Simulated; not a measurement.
One change: `CN(C)BF` becomes `CN(C)[Si]N`.

PBE0-D4/def2-TZVP geometries, multiplicity 1. Each molecule was computed in one conformer, which needn't be the lowest.

| property | `CN(C)BF` |
| --- | --- |
| HOMO–LUMO gap (B3LYP/def2-TZVPP) / eV | 7.63 |
| HOMO–LUMO gap (PBE/def2-TZVPP) / eV | 5.88 |
| HOMO–LUMO gap (ωB97M-V/def2-TZVPP) / eV | 12.00 |
| HOMO energy (PBE/def2-TZVPP) / eV | -6.02 |
| LUMO energy (B3LYP/def2-TZVPP) / eV | 0.52 |
| LUMO energy (PBE0/def2-TZVPP) / eV | 0.79 |

Problem. Give the same properties after the change, and the shifts. (An estimate is asked.)

Solution. Computed: 
```json
{"property": "HOMO–LUMO gap (B3LYP/def2-TZVPP) / eV", "`CN(C)[Si]N`": "5.57", "shift": "-2.06"}
{"property": "HOMO–LUMO gap (PBE/def2-TZVPP) / eV", "`CN(C)[Si]N`": "4.06", "shift": "-1.82"}
{"property": "HOMO–LUMO gap (ωB97M-V/def2-TZVPP) / eV", "`CN(C)[Si]N`": "9.96", "shift": "-2.04"}
{"property": "HOMO energy (PBE/def2-TZVPP) / eV", "`CN(C)[Si]N`": "-5.16", "shift": "0.86"}
{"property": "LUMO energy (B3LYP/def2-TZVPP) / eV", "`CN(C)[Si]N`": "-0.50", "shift": "-1.02"}
{"property": "LUMO energy (PBE0/def2-TZVPP) / eV", "`CN(C)[Si]N`": "-0.32", "shift": "-1.11"}
```

With PBE0 the HOMO rises by 1.07 eV and the LUMO falls by 1.11 eV, so the gap narrows by about 2.18 eV. PBE moves the HOMO by 0.86 eV and ωB97M-V by 1.22 eV. The zero-point energy changes by 25.4 kJ/mol with +3 modes.

B3LYP here is the variant with VWN-RPA as its local correlation; programs differ in this.

Positive LUMOs are unbound, so they and the gaps depend on the basis.

Wall times of runs on species here (12 to 13 atoms): PBE0-D4/def2-TZVPP single point (2 runs), 1.5 to 4 s each; B97M-V/def2-TZVPP single point (2 runs), 3.8 to 13 s each; wB97M-V/def2-TZVPP single point (2 runs), 5 to 16 s each; PBE0-D4/def2-TZVP relaxation (2 runs), 10 to 41 s each; PBE0-D4/def2-TZVP vibrational analysis (2 runs), 86 s to 3.4 min each. They ran on 4 threads of Arm Neoverse V1 or Intel Xeon 6975P-C. The hosts were shared with other jobs. The program was a development build.
